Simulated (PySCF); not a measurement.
Screening by computed properties: pick the candidate that meets the target.

Species are written as SMILES; each is one conformer at its optimised geometry, gas phase, non-relativistic unless stated. Electronic properties by PySCF.

The conformers computed, where there is a choice (atom-mapped SMILES and torsion angles):
- `[CH3:1][PH+:2]([CH:3]1[CH2:4][CH2:5]1)[CH:6]1[CH2:7][CH2:8]1`: C1–P2–C3–C4 -80°, C1–P2–C6–C7 153°
- `[CH3:1][O:2][CH2:3]/[P:4]=[C:5](\[CH3:6])[F:7]`: C1–O2–C3–P4 -66°, O2–C3–P4–C5 -56°

Question: Wanted: lowest singlet excitation above 7 eV (TDDFT CAM-B3LYP/def2-SVPD) and lowest triplet excitation (Tamm–Dancoff) above 5 eV (TDA CAM-B3LYP/def2-SVPD), at PBE0-D3(BJ)/def2-SVP geometries. Which candidate meets both?
A. `C=C[Si](C=C)(N(C)CC)N(C)CC`
B. `[H][Ge]([H])([NH]CC)[NH]CC`
C. `COC/P=C(\C)F`
D. `C[PH+](C1CC1)C1CC1`

Answer: D. Computed values:
```
                   species  lowest singlet excitation  lowest triplet excitation (Tamm–Dancoff)
              COC/P=C(\C)F                    4.51 eV                                   2.51 eV
C=C[Si](C=C)(N(C)CC)N(C)CC                    5.30 eV                                   4.21 eV
[H][Ge]([H])([NH]CC)[NH]CC                    6.10 eV                                   5.81 eV
        C[PH+](C1CC1)C1CC1                    8.19 eV                                   7.96 eV
```

Run times: 4 timed runs behind this (TDDFT CAM-B3LYP/def2-SVPD; inputs of 15 to 35 atoms) needed 2.8 to 8.6 min of wall time each, on 1 to 2 threads of various Arm Neoverse and Intel Xeon processors. The hosts were shared with other jobs, which can slow a run.
